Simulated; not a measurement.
Results at the PBE0-D4/def2-TZVP geometry: size of the dipole moment (ωB97M-V/def2-TZVPP) 2.29 D; LUMO energy (PBE/def2-TZVPP) -1.41 eV; HOMO energy (B3LYP/def2-TZVPP) -7.68 eV.

Q: Which molecule gave them?
A. `FC1O[SiH2][SiH2]1`
B. `CSCB(N)F`
C. `F[Si@@H]1O[C@H]1[SiH3]`
D. `F[SiH]1C[SiH2]O1`

A: A. The others give `F[SiH]1C[SiH2]O1`: 2.18, -1.11, -8.24; `F[Si@@H]1O[C@H]1[SiH3]`: 1.59, -1.05, -7.73; `CSCB(N)F`: 1.40, -0.16, -6.12.

B3LYP here is the variant with VWN-RPA as its local correlation; programs differ in this.

Wall time of a run on species here: PBE0-D4/def2-TZVP vibrational analysis, 95 s. It ran on 4 threads (processor not recorded). Development build of the program.
